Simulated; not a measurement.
## Ligand exchange: CBrCl2F + SiH(CH3)2Br → C2H3Cl2F + SiH(CH3)Br2

Species: CBrCl2F (bromodichlorofluoromethane) `FC(Cl)(Cl)Br`, singlet; SiH(CH3)2Br, singlet; C2H3Cl2F (1,1-dichloro-1-fluoroethane) `CC(F)(Cl)Cl`, singlet; SiH(CH3)Br2, singlet. The partners trade Br for CH3: C–Br and Si–CH3 bonds give way to C–CH3 and Si–Br.

Shapes, held fixed at every level: PBE0-D4/def2-TZVP. Programs: an electronic-structure code. The zero-point and thermal change to 298 K, harmonic and unscaled (PBE0-D4/def2-TZVP), is +6.5 kJ/mol.

Estimate ΔH(298 K) of this reaction.

The highest level, CCSD(T)/def2-TZVPP, gives ΔH(298 K) = -151.2 kJ/mol; the levels span -183.6 to -146.9. The column of differences is taken from that level and isn't an error. No measured value is set beside it here. Relativity is left out for Br unless named. Correlated rows may include outer-core shells of Br, which these sets cover unevenly. Core time is wall time times threads, on shared x86 and Arm servers, and rough.

```csv
level,kind,ΔH(298 K) (kJ/mol),less CCSD(T)/def2-TZVPP,core time (sum over the molecules)
HF/def2-SVP,Hartree–Fock,-183.6,-32.4,–
r2SCAN-D4/def2-TZVPP,meta-GGA,-149.6,+1.6,64 s
B3LYP-D4/def2-TZVPP,global hybrid,-146.9,+4.3,72 s
BHLYP-D4/def2-TZVPP,global hybrid,-160.1,-8.9,50 s
r2SCAN0-D4/def2-TZVPP,global hybrid,-157.2,-6.0,79 s
CCSD(T)/def2-SVP,coupled cluster or CI,-162.9,-11.7,89 s
CCSD/def2-TZVPP,coupled cluster or CI,-155.0,-3.8,–
CCSD(T)/def2-TZVPP,coupled cluster or CI,-151.2,0.0,32 min
```

Timing: 28 timed runs behind this (inputs of 5 to 11 atoms) needed 0.95 s to 5.3 min of wall time each (median 4.2 s), on 4 threads of Intel Xeon 6975P-C or Intel Xeon at 2.6 GHz (where recorded). Among them: BHLYP-D4/def2-TZVPP single point (4 runs), 0.95 to 7 s each; PBE0-D4/def2-TZVP vibrational analysis (4 runs), 30 s to 4.1 min each. This isn't a like-for-like benchmark. Some hosts were shared, so the times are rough. The program was a development build.
